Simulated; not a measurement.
Reactions of `C=C[SiH2][S][AlH2]`.

Computed with an electronic-structure code on PBE0-D4/def2-TZVP structures; ΔE is electronic, products minus reactants. CCSD(T)/CBS adds triple-zeta CCSD(T) − MP2 to the extrapolated MP2 energy (def2 sets, frozen cores). This one scheme is used for every species. DFT in def2-TZVPP. For As, Ge, Se outer-core shells are correlated without core-valence functions, which leaves a few kJ/mol of doubt a bond. Scalar relativity is left out up to krypton. One conformer a species, not always the lowest.

```json
{"reaction": "`C=C[SiH2][S][AlH2]` + `[SiH3]N[SiH3]` → `[AlH2][N]([SiH3])[SiH3]` + `C=C[SiH2]S`", "HF/CBS(def2) (kJ/mol)": "19", "PBE-D4 (kJ/mol)": "23"}
{"reaction": "`C=C[SiH2][S][AlH2]` + `O[SiH2][SeH]` → `C=C[Se][SiH2]O` + `[AlH2][S][SiH3]`", "HF/CBS(def2) (kJ/mol)": "48", "PBE-D4 (kJ/mol)": "38"}
{"reaction": "`C=C[SiH2][S][AlH2]` + `OC[SiH](F)F` → `F[SiH](F)C[O][AlH2]` + `C=C[SiH2]S`", "HF/CBS(def2) (kJ/mol)": "-32", "PBE-D4 (kJ/mol)": "-7"}
{"reaction": "`C=C[SiH2][S][AlH2]` + `O[SiH3]` → `C=C[SiH2]O[SiH3]` + `[AlH2][SH]`", "HF/CBS(def2) (kJ/mol)": "-73", "PBE-D4 (kJ/mol)": "-29"}
{"reaction": "`C=C[SiH2][S][AlH2]` + GeH₄ → `C=C[SiH2][GeH3]` + `[AlH2][SH]`", "HF/CBS(def2) (kJ/mol)": "51", "PBE-D4 (kJ/mol)": "44"}
{"reaction": "`C=C[SiH2][S][AlH2]` + `OC=S` → `[AlH2][O]C=S` + `C=C[SiH2]S`", "HF/CBS(def2) (kJ/mol)": "-33", "PBE-D4 (kJ/mol)": "0"}
{"reaction": "`C=C[SiH2][S][AlH2]` + `[AsH3]` → `C=C[SiH2][AsH2]` + `[AlH2][SH]`", "HF/CBS(def2) (kJ/mol)": "34", "PBE-D4 (kJ/mol)": "31"}
{"reaction": "`C=C[SiH2][S][AlH2]` + `N=C=O` → `O=C=[N][AlH2]` + `C=C[SiH2]S`", "HF/CBS(def2) (kJ/mol)": "-50", "PBE-D4 (kJ/mol)": "-11"}
{"reaction": "`C=C[SiH2][S][AlH2]` + `[OH][AlH2]` → `C=[CH][AlH][OH]` + `[AlH2][S][SiH3]`", "HF/CBS(def2) (kJ/mol)": "-12", "PBE-D4 (kJ/mol)": "0"}
{"reaction": "`C=C[SiH2][S][AlH2]` + `NC#C[SiH3]` → `[AlH2][NH]C#C[SiH3]` + `C=C[SiH2]S`", "HF/CBS(def2) (kJ/mol)": "7", "PBE-D4 (kJ/mol)": "23"}
```

Task: Give the CCSD(T)/CBS values in the same order. (Best estimate.)

Result: the program gave: 19, 44, -14, -44, 51, -11, 35, -21, -2, 18 kJ/mol.

Largest T1 diagnostic: 0.018, for `N=C=O`.

Wall times of runs on species here (4 to 13 atoms): PBE-D4/def2-TZVPP single point (24 runs), 0.35 to 11 s each on 2 to 4 threads; PBE0-D4/def2-TZVPP single point (24 runs), 0.35 to 12 s each on 2 to 4 threads; PBE0-D4/def2-TZVP relaxation (24 runs), 1.4 s to 1.7 min each on 2 to 4 threads; CCSD(T)/def2-TZVPP single point (24 runs), 0.95 s to 5.3 min each on 2 to 4 threads, plus one NVIDIA H100 GPU for 2 of the runs; PBE0-D4/def2-TZVP vibrational analysis (18 runs), 4.7 s to 6.6 min each on 2 to 4 threads. They ran on various AMD EPYC, Arm Neoverse and Intel Xeon processors (where recorded). Some hosts and some GPUs were shared with other jobs. The program was a development build.
